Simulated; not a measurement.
Values are calculated unless marked as measured or tabulated.
Exchange energies: the exact (Fock) value of the Kohn-Sham orbitals and density-functional approximations, in hartree. Species: Lr2+ [Rn] 5f14 7s1; Mn+ [Ar] 3d5 4s1; Al+ [Ne] 3s2; Ga3+ [Ar] 3d10. Level of theory: non-relativistic Kohn-Sham, PBE, spin-polarised, spherical densities, point nucleus (a radial shooting solver on a logarithmic mesh with Libxc functionals). Every spin shell is full or empty, so the densities are truly spherical. Functionals are evaluated on that one density, not self-consistently.

functional      Lr2+       Mn+       Al+      Ga3+
exact       -519.490  -50.7862  -17.8561  -72.7703
LDA          -502.05   -47.517   -16.353   -68.556
B88          -519.91   -50.897   -17.876   -72.923
PBE          -517.93   -50.638   -17.780   -72.561
RPBE         -518.42   -50.830   -17.897   -72.788
PW91         -519.82   -50.859   -17.853   -72.877
OPTX         -531.03   -51.102   -17.864   -73.439
B86b         -519.53   -50.917   -17.898   -72.927
TPSS         -517.10   -50.907   -17.924   -72.853
r2SCAN       -518.36   -50.852   -17.871   -72.832
MVS          -519.73   -50.803   -17.823   -72.858

Time and hardware: 4 timed runs behind this needed 0.13 to 0.39 s of wall time each, on one thread (processor not recorded).
